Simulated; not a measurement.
`[TeH][Al]1[CH2][O]1` + NH₃ → `[NH2][Al]1[CH2][O]1` + H₂Te at 400 K and 1 bar (ligand exchange at the Al–Te bond).

Gas-phase electronic energies from the program, PBE0-D4/def2-TZVP geometries. CBS: MP2 limit from def2 TZ/QZ plus the TZ coupled-cluster correction, frozen cores. This one scheme is used for every species. def2 core potentials past Kr. For Te outer-core shells are correlated without core-valence functions, which leaves a few kJ/mol of doubt a bond. Each species was taken in one conformer, which may not be the lowest.

| species | CCSD(T)/CBS energy (Eh) | H − E (kJ/mol) | S (J/(mol·K)) |
| --- | --- | --- | --- |
| `[TeH][Al]1[CH2][O]1` | -624.77523 | 124.6 | 364.9 |
| NH₃ | -56.50880 | 104.2 | 203.1 |
| `[NH2][Al]1[CH2][O]1` | -412.35914 | 171.5 | 330.6 |
| H₂Te | -268.91024 | 45.0 | 239.1 |

H − E and S are ideal-gas, rigid-rotor, harmonic terms from PBE0-D4/def2-TZVP, for one conformer and one mirror image of each species. 1 Eh = 2625.50 kJ/mol, R = 8.31446 J/(mol·K).

Task: By hand: ΔE, ΔH, ΔS and ΔG.

Result: ΔE = (-412.35914) + (-268.91024) − (-624.77523) − (-56.50880) = 0.01465 Eh = 38.5 kJ/mol. Δ(H − E) = 171.5 + 45.0 − 124.6 − 104.2 = -12.3, so ΔH = 26.2 kJ/mol. ΔS = 330.6 + 239.1 − 364.9 − 203.1 = 1.7 J/(mol·K). ΔG = 26.2 − 400 × (1.7)/1000 = 25.5 kJ/mol.

Task: By hand: the equilibrium constant, and the temperature at which ΔG would vanish if ΔH and ΔS stayed fixed.

Result: log₁₀ K = −ΔG/(RT ln 10) = -3.3. ΔG = 0 at ΔH/ΔS = 15412 K, far beyond where these terms or the molecules hold.

The number of gas molecules stays the same, so ΔS is small and ΔH decides. A doubt of 5 kJ/mol in ΔE shifts log₁₀ K by 0.7 here. Other conformers and mirror images would add mixing entropy, several J/(mol·K) or more a flexible species. These are equilibria of isolated gas molecules and say nothing of rates. Largest T1 diagnostic: 0.014 (customary marks: 0.02 for closed shells, 0.045 for open ones).

Wall times of runs on species here (3 to 8 atoms): PBE0-D4/def2-TZVP relaxation (4 runs), 1.4 to 30 s each; PBE0-D4/def2-TZVP vibrational analysis (4 runs), 1.5 to 96 s each. They ran on 2 threads of various AMD EPYC, Arm Neoverse and Intel Xeon processors (where recorded). Some hosts were shared, and the program was a development build.
